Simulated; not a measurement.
Task: These are the eigenvalues of the occupied orbitals of an atom or ion with whole-number occupations (eV). Calculated with a radial shooting solver on a logarithmic mesh with Libxc functionals: non-relativistic Kohn-Sham, PBEsol, spin-polarised, spherical densities, point nucleus.

| orbital | eigenvalue |
|---|---|
| 1s down | -113657.9 |
| 1s up | -113657.9 |
| 2s up | -21193.05 |
| 2s down | -21192.39 |
| 2p up | -20593.34 |
| 2p down | -20592.96 |
| 3s up | -6544.163 |
| 3s down | -6535.986 |
| 3p up | -6249.187 |
| 3p down | -6241.776 |
| 3d up | -5699.160 |
| 3d down | -5693.834 |
| 4s up | -2700.799 |
| 4s down | -2693.605 |
| 4p up | -2561.728 |
| 4p down | -2554.445 |
| 4d up | -2304.261 |
| 4d down | -2296.569 |
| 4f up | -1954.899 |
| 4f down | -1945.654 |

Which element is it, and in what charge state? The configuration may be excited. Open shells, if any, are filled with parallel spins first.

Result: Z = 97, berkelium, charge +41: Bk41+ in [Kr] 4d10 4f10. The list shows which subshells hold electrons but not how many an open one holds; the 1s level, -4176.9 hartree, gives Z - s = 91.4 by -(Z - s)^2/2, which with screening narrows Z to a few neighbours, and the depths of the outer levels then fix element, charge and occupations together.

Cost: the run behind this took 0.12 s (wall time) on one thread (processor not recorded).
